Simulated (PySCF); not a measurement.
Mo(NCH)(CO)5, C6HMoNO5 (singlet state).
Bonds: Mo1–N2, Mo1–C5, Mo1–C7, Mo1–C9, Mo1–C11, Mo1–C13, N2–C3, C5–O6, C7–O8, C9–O10, C11–O12, C13–O14. Hydrogens: H4 on C3.

Level of theory: PySCF, PBE0-D3(BJ)/def2-SVP geometry optimisation, gas phase, def2 core potentials past Kr.

Task: What internal coordinates does the optimisation give?

Result: 
```json
{"bond": "Mo1–N2", "length (Å)": "2.152"}
{"bond": "Mo1–C5", "length (Å)": "1.994"}
{"bond": "Mo1–C7 and 3 like bonds", "length (Å)": "2.048"}
{"bond": "N2–C3", "length (Å)": "1.154"}
{"bond": "C3–H4", "length (Å)": "1.079"}
{"bond": "C5–O6", "length (Å)": "1.149"}
{"bond": "C7–O8 and 3 like bonds", "length (Å)": "1.144"}
```

Bonds in one row agree within 0.01 Å and their mean is given. A selection of angles:
```json
{"angle": "N2–Mo1–C5", "degrees": "179.9"}
{"angle": "N2–Mo1–C7", "degrees": "90.7"}
{"angle": "N2–Mo1–C11", "degrees": "90.5"}
{"angle": "C5–Mo1–C7", "degrees": "89.4"}
{"angle": "C7–Mo1–C9", "degrees": "178.8"}
{"angle": "C7–Mo1–C11", "degrees": "90.0"}
{"angle": "Mo1–N2–C3", "degrees": "179.8"}
{"angle": "Mo1–C5–O6", "degrees": "179.9"}
{"angle": "Mo1–C7–O8", "degrees": "178.5"}
{"angle": "Mo1–C11–O12", "degrees": "178.7"}
```

Mo1 (molybdenum bonded to 5 C and N) is octahedral (the three widest angles are 179.9°, 179.2° and 178.8°, the others run from 89.4° to 90.7°). The 5 C–Mo bonds span 1.994 Å (Mo1–C5) to 2.048 Å (Mo1–C11), a spread of 0.054 Å.

Point group: C4v (every atom within 0.08 Å of its image). No PBE0-D3(BJ)/def2-SVP frequencies stand behind this structure, so it isn't proved a minimum.

Hardware: one thread of an Arm Neoverse V1, no GPU, shared host with 32 logical CPUs at a one-minute load of 29. Cost: 5.9 min wall, 1.2 GiB resident at most. This is the geometry optimisation.
